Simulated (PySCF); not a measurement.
## Continuum solvent and chemical shifts

Mapped SMILES: `[CH3:1][CH2:2][O:3][CH2:4][C:5](=[O:6])[OH:7]` (H(Xn): hydrogen on atom n).

GIAO PBE0/pcSseg-1 in PySCF on one PBE0-D3(BJ)/def2-SVP conformer, non-relativistic, equivalent nuclei averaged. Solvents enter as an IEF-PCM continuum (cyclohexane with ε = 2.0, methanol with ε = 32.6) around the gas-phase geometry. Shifts are referred to TMS computed in the same medium.

In cyclohexane, δ in ppm: C5 177.7, C4 70.2, C2 68.1, C1 17.3, H(O7) 6.20, H(C4) 4.05, H(C2) 3.31, H(C1) 1.30. Dipole moment 1.64 D.

Task: How does each δ change in the more polar medium?

Result: 
```tsv
atoms	environment	Δδ, methanol
C5	carboxylic acid carbon	+2.5
C4	sp3 CH2 bonded to O, α to a carbonyl	+0.5
C2	sp3 CH2 bonded to O	+0.4
C1	methyl carbon	+0.4
H(O7)	hydrogen on an acid hydroxyl oxygen	+0.56
H(C4)	hydrogen on an sp3 CH2 bonded to O, α to a carbonyl	+0.11
H(C2)	hydrogen on an sp3 CH2 bonded to O	+0.10
H(C1)	hydrogen on a methyl carbon	-0.01
```

Changes are relative to cyclohexane. The dipole moment becomes 1.81 D in methanol.

Task: Which nuclei move most (in ppm), and what does the model miss?

Result: C5 (carboxylic acid carbon, +2.5 ppm) in methanol. A continuum only polarises the solute; specific hydrogen bonds, the anisotropy of aromatic solvents and changes of geometry or conformer are outside it.

Of two timed runs behind this (PBE0/pcSseg-1 NMR shielding; inputs of 15 atoms), the shorter took 47 s of wall time and the longer 49 s, on one thread (processor not recorded).
